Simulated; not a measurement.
Calculated with an electronic-structure code (gas phase, PBE0-D4/def2-TZVP geometries, no zero-point term in ΔE). CCSD(T)/CBS adds triple-zeta CCSD(T) − MP2 to the extrapolated MP2 energy (def2 sets, frozen cores). DFT in def2-TZVPP. B3LYP here is the variant with VWN-RPA as its local correlation; programs differ in this. HSE06 is defined as in plane-wave codes. def2 core potentials past Kr. For I, Sb outer-core shells are correlated without core-valence functions, which leaves a few kJ/mol of doubt a bond.

`C[SiH]([SiH3])[SbH2]` + `[SiH3]I` → `C[SiH]([SiH3])[SiH3]` + `[SbH2][I]`  (redistribution)

`C[SiH]([SiH3])[SbH2]`:

Z-matrix (Å, degrees):
```
C
Si 1 1.881
H 1 1.093 2 110.5
H 1 1.092 2 110.7 3 -119.8
H 1 1.092 2 110.9 3 120.0
Si 2 2.334 1 112.1 3 60.4
Sb 2 2.581 1 109.4 3 -177.4
H 2 1.493 1 109.6 3 -61.0
H 6 1.491 2 112.2 1 -58.5
H 6 1.489 2 109.3 1 61.5
H 6 1.488 2 110.0 1 -179.4
H 7 1.709 2 91.6 1 -166.3
H 7 1.710 2 91.0 1 -74.9
```

`[SiH3]I`:

Cartesian coordinates in Å:
```
Si -0.002 -0.178 0.104
I 0.027 1.927 -1.127
H 0.281 0.108 1.529
H 1.038 -1.067 -0.462
H -1.343 -0.790 -0.045
```

`C[SiH]([SiH3])[SiH3]`:

Cartesian coordinates in Å:
```
C 1.560 1.012 -0.627
Si 0.275 -0.351 -0.433
Si -1.872 0.434 -0.933
Si 0.266 -1.196 1.749
H 2.560 0.637 -0.399
H 1.564 1.396 -1.650
H 1.345 1.843 0.048
H 0.585 -1.477 -1.364
H -2.873 -0.660 -0.801
H -1.942 0.973 -2.320
H -2.246 1.527 0.006
H -0.743 -2.282 1.886
H -0.078 -0.114 2.712
H 1.600 -1.742 2.126
```

`[SbH2][I]`:

```xyz
4

Sb   -0.085   -0.728    0.456
I    -1.017    1.825    0.647
H    -0.418   -0.852   -1.218
H     1.520   -0.245    0.114
```

| level | ΔE (kJ/mol) | difference from CCSD(T)/CBS |
| --- | --- | --- |
| LDA (SPW92) | 26.0 | -6.3 |
| BLYP-D4 | 18.1 | -14.2 |
| r2SCANh-D4 | 27.7 | -4.6 |
| r2SCAN0-D4 | 29.8 | -2.5 |
| BHLYP-D4 | 26.3 | -6.0 |
| CAM-B3LYP-D4 | 25.0 | -7.3 |
| BLYP | 14.6 | -17.7 |
| B3LYP | 19.1 | -13.2 |
| HSE06 | 24.4 | -7.9 |
| CAM-B3LYP | 23.2 | -9.1 |
| LC-ωPBE | 28.2 | -4.1 |
| RPA@PBE/def2-TZVPP | 30.7 | -1.6 |
| HF/def2-SVP | 24.1 | -8.2 |
| CCSD(T)/def2-SVP | 24.8 | -7.5 |
| CCSD/def2-TZVPP | 33.2 | 0.9 |
| CCSD/CBS(def2) | 31.6 | -0.7 |
| CCSD(T)/CBS | 32.3 | 0 |

Largest T1 diagnostic among the species: 0.013.

From PBE to PBE0 (25 % exact exchange), in def2-TZVPP and without D4, ΔE moves by +4.7 kJ/mol. Leaving LDA and LC-ωPBE aside and taking each functional with its dispersion term where it has one, the values, not all of them listed here, spread over 16.9 kJ/mol, from B97M-V to PBE-QIDH. LDA lies +6.2 kJ/mol from PBE without D4.

CCSD(T)/CBS has its own doubt, a few kJ/mol and more with outer-core shells, so smaller differences from it don't rank the levels.

Wall-clock times of runs on species here (4 to 14 atoms): BLYP-D4/def2-TZVPP single point (4 runs), 1.1 to 3.4 s each; PBE0-D4/def2-TZVPP single point (4 runs), 1.5 to 8 s each; CAM-B3LYP-D4/def2-TZVPP single point (4 runs), 1.5 to 7 s each; r2SCAN0-D4/def2-TZVPP single point (4 runs), 2.2 to 9.5 s each; PBE0-D4/def2-TZVP relaxation (4 runs), 9.5 to 65 s each; PBE0-D4/def2-TZVP vibrational analysis (4 runs), 22 s to 5.2 min each. They ran on 2 to 4 threads of Arm Neoverse N1 or Arm Neoverse V1 (where recorded). Some hosts were shared with other jobs. The program was a development build.
